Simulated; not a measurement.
Al(vinyl)(OH)2 (C2H5AlO2), SMILES C=[CH][Al]([OH])[OH].

Geometry optimised at B3LYP-D3(BJ)/def2-SVP. The structure was generated by enumeration; whether it is a known compound was not checked. The values are those of a single conformer.

Two levels are set side by side: PBE/def2-SVPD and CAM-B3LYP/def2-SVPD. Energy differences of separate SCF runs at the same geometry; the states with an electron removed or added have multiplicity 2 and 2. Differences are taken from unrounded values.

| quantity | CAM-B3LYP | PBE | PBE minus CAM-B3LYP |
|---|---|---|---|
| vertical ionisation energy (eV) | 10.23 | 9.88 | -0.35 |
| vertical singlet–triplet gap (eV) | 4.06 | 4.14 | 0.08 |
